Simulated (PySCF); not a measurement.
## Computed vibrations of [Ce(OCH3)3(H2O)]+

[Ce(OCH3)3(H2O)]+ (singlet). PySCF 2.14.0, RKS PBE0, Ce lcecp-2-SVP with ECP46, O def2-SVP, C def2-SVP, H def2-SVP; non-relativistic Hamiltonian with scalar-relativistic core potentials where named; density fitting; no spin-orbit coupling. Central differences of gradients.

```xyz
19

Ce   -0.1129    0.1129   -0.1182
O     1.0542    1.2972    1.0363
C     1.9585    1.8914    1.9334
H     2.6896    2.5051    1.3844
H     1.4183    2.5339    2.6459
H     2.5023    1.1183    2.4988
O    -1.2972   -1.0542    1.0363
C    -1.8914   -1.9585    1.9334
H    -2.5051   -2.6896    1.3844
H    -1.1183   -2.5023    2.4988
H    -2.5339   -1.4183    2.6459
O     1.0714   -1.0714   -1.2505
C     1.9682   -1.9682   -1.8555
H     1.8923   -1.8923   -2.9514
H     3.0025   -1.7357   -1.5571
H     1.7357   -3.0025   -1.5571
O    -1.5727    1.5727   -1.5074
H    -1.3726    2.4656   -1.8276
H    -2.4656    1.3726   -1.8276
```

Run from Python with OMP_NUM_THREADS=4. Where DIIS fails, smearing, a level shift and second-order steps follow.
It took 19 min on 4 threads of Arm Neoverse N1, with other jobs on the host.

What are the harmonic wavenumbers and infrared intensities?

Modes are labelled in Cs; negative numbers are unstable modes, those under 60 cm⁻¹ near the noise; a finer grid moves soft modes by up to 10 cm⁻¹.
| cm⁻¹ | km/mol | symmetry |
| --- | --- | --- |
| -38 | – | a'' |
| -36 | – | a' |
| -26 | – | a'' |
| -18 | – | a'' |
| 48 | 6.0 | a' |
| 56 | 5.5 | a'' |
| 56 | 0.1 | a' |
| 64 | 0.7 | a' |
| 68 | 0.0 | a'' |
| 129 | 0.1 | a'' |
| 150 | 10.6 | a' |
| 157 | 17.4 | a'' |
| 215 | 15.4 | a' |
| 221 | 44.1 | a' |
| 223 | 15.6 | a'' |
| 324 | 48.8 | a' |
| 397 | 241.5 | a' |
| 483 | 9.6 | a'' |
| 498 | 7.0 | a' |
| 503 | 178.4 | a' |
| 522 | 173.9 | a'' |
| 1163 | 230.9 | a'' |
| 1164 | 34.8 | a' |
| 1165 | 3.2 | a'' |
| 1166 | 53.6 | a' |
| 1166 | 15.4 | a'' |
| 1167 | 25.3 | a' |
| 1173 | 567.3 | a' |
| 1174 | 424.0 | a'' |
| 1222 | 143.4 | a' |
| 1462 | 5.1 | a' |
| 1462 | 8.5 | a'' |
| 1465 | 0.6 | a' |
| 1467 | 8.0 | a'' |
| 1468 | 16.0 | a' |
| 1468 | 6.4 | a'' |
| 1469 | 15.2 | a' |
| 1470 | 1.6 | a'' |
| 1470 | 13.1 | a' |
| 1651 | 98.9 | a' |
| 3047 | 58.9 | a' |
| 3047 | 60.4 | a'' |
| 3048 | 21.4 | a' |
| 3153 | 6.5 | a'' |
| 3153 | 12.4 | a' |
| 3153 | 8.6 | a'' |
| 3154 | 10.5 | a' |
| 3156 | 4.3 | a'' |
| 3156 | 15.5 | a' |
| 3806 | 230.6 | a' |
| 3884 | 223.2 | a'' |

Is this a minimum?

Probably not: 3 unstable, though so soft as to be near the noise (and 1 more above −25 cm⁻¹, within the noise); the lowest moves the atoms so:
```
Ce   0.00  0.00  0.00
O    0.01  0.00  0.00
C    0.01 -0.01  0.00
H   -0.24  0.32  0.04
H   -0.04 -0.32  0.26
H    0.29 -0.01 -0.29
O    0.00  0.01  0.00
C   -0.01  0.01  0.00
H    0.32 -0.24 -0.04
H   -0.01  0.29  0.29
H   -0.32 -0.04 -0.26
O   -0.01 -0.01  0.00
C   -0.01 -0.01  0.00
H   -0.02 -0.02  0.00
H    0.00  0.00 -0.01
H    0.00  0.00  0.01
O    0.00  0.00  0.00
H   -0.01  0.01  0.03
H    0.01 -0.01 -0.03
```
